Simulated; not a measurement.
Calculated with an electronic-structure code (gas phase, PBE0-D4/def2-TZVP geometries, no zero-point term in ΔE). CCSD(T)/CBS adds triple-zeta CCSD(T) − MP2 to the extrapolated MP2 energy (def2 sets, frozen cores). DFT in def2-TZVPP. B3LYP here is the variant with VWN-RPA as its local correlation; programs differ in this. For Ga outer-core shells are correlated without core-valence functions, which leaves a few kJ/mol of doubt a bond. Scalar relativity is left out up to krypton. One conformer a species, not always the lowest.

`O[SiH2][Ga]1[CH2][S]1` + `CN[SiH3]` → `CN([SiH3])[SiH2]O` + `[CH2]1[S][GaH]1`  (cleavage of the Si–Ga bond)

```json
{"level": "B3LYP-D4", "ΔE (kJ/mol)": "-44.7"}
{"level": "B2PLYP", "ΔE (kJ/mol)": "-46.1"}
{"level": "PBE", "ΔE (kJ/mol)": "-26.7"}
{"level": "HF/CBS(def2)", "ΔE (kJ/mol)": "-56.9"}
```

What does CCSD(T)/CBS give? (Best estimate.)

The calculation gave: -47.4 kJ/mol. The listed levels differ from it by 2.7, 1.3, 20.7, -9.5 kJ/mol.

Largest T1 diagnostic among the species: 0.015.

The D4 term adds −8.1 kJ/mol with B3LYP and −4.3 kJ/mol with PBE0; it sums over pairs of atoms, weighted by their polarisabilities, and B3LYP, whose exchange is more repulsive, gets the larger term. From PBE to PBE0 (25 % exact exchange), in def2-TZVPP and without D4, ΔE moves by −7.9 kJ/mol.

CCSD(T)/CBS has its own doubt, a few kJ/mol and more with outer-core shells, so smaller differences from it don't rank the levels.

Wall-clock times of runs on species here (6 to 14 atoms): PBE0-D4/def2-TZVPP single point (4 runs), 2.1 to 10 s each on 2 to 4 threads, plus one NVIDIA H100 GPU for one of the runs; PBE0-D4/def2-TZVP vibrational analysis (3 runs), 57 s to 3.5 min each on 2 to 4 threads. They ran on AMD EPYC 7R13 or Arm Neoverse V2 (where recorded). Some hosts and some GPUs were shared, so the times are rough. The program was a development build.
